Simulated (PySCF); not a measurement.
Choosing a molecule for a target property.

Each SMILES stands for a single optimised conformer of the isolated species, non-relativistic unless stated; the electronic structure was computed with PySCF and density fitting.

Dipoles, sizes and rotational constants follow the conformer. The torsions of the flexible species, by atom-mapped SMILES:
- `[CH3:1][CH2:2][C@@:3]([CH3:4])([CH:5]=[O:6])[C@H:7]([CH3:8])[SiH3:9]`: C1–C2–C3–C4 62°, C2–C3–C5–O6 152°, C2–C3–C7–C8 -44°
- `[CH2:1]=[N:2][SiH2:3][C@H:4]([CH3:5])[CH2:6][CH2:7][C:8]#[N:9]`: C1–N2–Si3–C4 122°, N2–Si3–C4–C5 -173°, Si3–C4–C6–C7 -69°, C4–C6–C7–C8 179°
- `[O:1]=[CH:2][O:3][C@H:4]1[CH:5]=[C:6]1[SiH2:7][CH2:8][Cl:9]`: O1–C2–O3–C4 -2°, C2–O3–C4–C5 -81°, C5–C6–Si7–C8 -76°, C6–Si7–C8–Cl9 -58°
- `[NH2:1][Si@@H:2]1[CH2:3][CH2:4][C@H:5]1[F:6]`: H–N1–Si2–C3 -75°, H–N1–Si2–C3 149°
- `[CH2:1]=[N:2][C@@H:3]1[CH2:4][CH2:5][Si:6]1([PH2:7])[PH2:8]`: C1–N2–C3–C4 -144°, H–P7–Si6–C5 -106°, H–P7–Si6–C5 -13°, H–P8–Si6–C5 -86°, H–P8–Si6–C5 180°

Question: Wanted: HOMO–LUMO gap between 6.3 eV and 6.8 eV (PBE0/pcSseg-1) and dipole moment above 3 D (PBE0/pcSseg-1), at GFN2-xTB geometries. Which candidate meets both?
A. `O=CO[C@H]1C=C1[SiH2]CCl`
B. `C=N[C@@H]1CC[Si]1(P)P`
C. `CC[C@@](C)(C=O)[C@H](C)[SiH3]`
D. `C1[C@H]([Si@@H](C1)N)F`
E. `C=N[SiH2][C@H](C)CCC#N`

Answer: C. Computed values:
```
                      species  HOMO–LUMO gap  dipole moment
       C=N[SiH2][C@H](C)CCC#N        6.16 eV         5.79 D
CC[C@@](C)(C=O)[C@H](C)[SiH3]        6.43 eV         3.60 D
        C=N[C@@H]1CC[Si]1(P)P        6.64 eV         1.35 D
      O=CO[C@H]1C=C1[SiH2]CCl        7.00 eV         1.98 D
       C1[C@H]([Si@@H](C1)N)F        7.89 eV         2.73 D
```

Run times: 5 timed runs behind this (PBE0/pcSseg-1 NMR shielding; inputs of 14 to 25 atoms) took 22 s to 1.8 min of wall time each (median 82 s), on one thread of various Arm Neoverse processors. The hosts were shared, so the times are rough.
